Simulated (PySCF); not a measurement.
The numbers are results of B3LYP-D3(BJ)/def2-TZVP // PBE-D3(BJ)/def2-SVP (PySCF 2.14.0), not measurements. Isolated molecules, 0 K electronic values unless said otherwise. One relaxed conformer stands for a flexible species; it need not be the lowest. B3LYP has the VWN-RPA correlation part, as in Gaussian. 

Reference species: [Au(H2O)(F)] (neutral, multiplicity 1).

```yaml
charge on the central atom (Mulliken): 0.32 e
LUMO: -2.00 eV
HOMO–LUMO gap: 5.34 eV
```

Changed species: [Au(CO)(OH)] (L = CO, X = OH; the reference has L = H2O, X = F).

### Question
Predict the effect on the charge on the central atom (Mulliken), LUMO and HOMO–LUMO gap.

### Answer
the charge on the central atom (Mulliken) rises by 0.05 e, to 0.37 e; the LUMO falls by 0.40 eV, to -2.40 eV; the HOMO–LUMO gap falls by 0.26 eV, to 5.08 eV.
